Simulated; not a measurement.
A nudged elastic band was laid between two geometries of CH6Ge + H3N (12 atoms, charge 0, multiplicity 1).

These are results of RKS B3LYP-D4/def2-SVP, not measurements.

| Property | Result |
| --- | --- |
| movable images | 5 |
| climbing image | yes |
| spring | 5.0 eV/Å² |
| optimiser | quadratic models (default) |
| start path | through a guess of the saddle point |
| force threshold | 0.05 eV/Å |
| iteration limit | 60 |
| end points | relaxed |

First end point:

```xyz
12
Properties=species:S:1:pos:R:3
Ge -0.184 0.305 0.159
C -0.209 0.373 2.123
H -1.242 0.453 2.492
H 0.243 -0.544 2.528
H 0.364 1.239 2.485
H 1.265 0.177 -0.358
H -0.801 1.591 -0.432
H -0.997 -0.905 -0.351
N 1.368 -2.916 1.090
H 0.629 -2.805 0.395
H 2.015 -2.139 0.947
H 0.934 -2.771 2.002
```

Last end point:

```xyz
12
Properties=species:S:1:pos:R:3
Ge 0.317 -0.626 -0.979
C -0.045 -0.074 3.289
H -1.133 0.077 3.315
H 0.273 -0.607 4.197
H 0.457 0.903 3.244
H 1.550 -0.052 -1.706
H -0.414 0.528 -0.239
H -0.661 -1.275 -1.980
N 0.935 -1.981 0.120
H 0.215 -2.469 0.651
H 1.672 -1.704 0.765
H 0.221 -0.663 2.401
```

Q: Which bonds break or form, and what moves?

A: Bonds broken: Ge1–C2, N9–H12. Bonds formed: Ge1–N9, C2–H12. CH6Ge + H3N becomes CH4 + GeH5N.

Q: Give the energies along the band, and the barrier.

A: The run converged. The highest image is number 3 of 0 to 6, 54.6 kcal/mol above the first end and 58.8 kcal/mol above the last; the last end lies 4.2 kcal/mol below the first. Neighbouring images differ by up to 2.5 eV, so the band resolves the path poorly. A vibrational analysis at the climbing image gives one clearly imaginary mode, 988i cm⁻¹: a first-order saddle point. The orbitals stay closed-shell, which can raise the energy where a bond breaks towards radicals; this wasn't checked here.

```tsv
image	path coordinate (Å)	energy (kcal/mol)	Ge1–C2 (Å)	N9–H12 (Å)	Ge1–N9 (Å)
0	0.00	0.0	1.96	1.02	3.69
1	1.50	1.2	1.97	1.02	3.72
2	3.00	18.0	2.04	1.01	2.64
3	4.50	54.6	2.56	1.14	2.03
4	6.04	-2.8	3.47	2.23	1.85
5	7.58	-3.9	3.99	2.78	1.85
6	9.12	-4.2	4.32	2.73	1.85
```

Q: What is the geometry of the highest image?

A: 
```xyz
12
Properties=species:S:1:pos:R:3
Ge 0.164 -0.287 -0.088
C 0.170 0.069 2.444
H -0.855 -0.034 2.847
H 0.871 -0.187 3.265
H 0.333 1.142 2.241
H 1.364 0.669 -0.124
H -1.254 0.286 0.074
H 0.144 -0.942 -1.524
N 0.583 -2.051 0.830
H -0.140 -2.773 0.751
H 1.495 -2.468 0.617
H 0.512 -1.367 1.744
```

Run time: 4.6 min on 2 threads of Arm Neoverse V2, with other jobs on the host, peak memory 0.23 GiB.
